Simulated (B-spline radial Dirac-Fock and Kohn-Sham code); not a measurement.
# Auger decay of the 2p1/2 hole in Cf²⁺

System: the Cf²⁺ ion in the configuration [Rn] 5f10, inside a Watson sphere of charge -2 and radius 2 Å (a model of the Madelung potential; inside it an electron's potential energy is raised by 14.4 eV).

The run's input, task.json:

```json
{"items": [{
  "Z": 98,
  "q": 2,
  "cfg": [[1, 0, 2], [2, 0, 2], [2, 1, 6], [3, 0, 2], [3, 1, 6], [3, 2, 10], [4, 0, 2], [4, 1, 6], [4, 2, 10], [4, 3, 14], [5, 0, 2], [5, 1, 6], [5, 2, 10], [5, 3, 10], [6, 0, 2], [6, 1, 6]],
  "A": 251,
  "rrms": 5.8435,
  "watson": [-2, 2.0],
  "do": ["binding", "quiet", "decay"],
  "holes": ["K", "L1", "L2", "L3", "M1", "M2", "M3", "M4", "M5", "N1", "N2", "N3", "N4", "N5", "N6", "N7"]
}]}
```

Run with: `python xray_run.py task.json out`

Calculated with a radial B-spline solver, using independent-particle radiative and Coulomb Auger rates from relativistic LDA hole-state orbitals, with Dirac-Fock energies. Kinetic energies are configuration averages from the vacuum level; the two-hole energies are estimated from single-hole states.

```
transition  kinetic energy (eV)  width (meV)  share (%)
   L2-L3M4                562.2         1330       23.6
   L2-L3M5                812.5          290        5.1
   L2-L3N2               3505.9          265        4.7
   L2-L3N4               4146.7          271        4.8
   L2-M1M2              11891.6          158        2.8
   L2-M2M2              12280.9          155        2.8
   L2-M2M3              13528.5          361        6.4
   L2-M2M4              14168.5          156        2.8
   L2-M2M5              14394.9          219        3.9
   L2-M3M4              15394.7          179        3.2
   L2-M4M4              16022.5          123        2.2
   L2-M4M5              16259.8          491        8.7
   L2-M2N2              17068.9         68.8        1.2
   L2-M2N3              17404.8         94.4        1.7
   L2-M4N5              19633.3          116        2.1
   L2-M5N4              19809.0         84.8        1.5
```

Coster-Kronig rates are the weakest part of this model and often come out 1.5 to 2.5 times too large. The listed channels hold 77 % of the non-radiative rate. Summed by principal shells, of 5.64 eV in all: LMM 34.1 %, LLM 28.7 %, LMN 15.4 %, LLN 12.5 %, LMO 3.4 %, LLO 2.7 %.
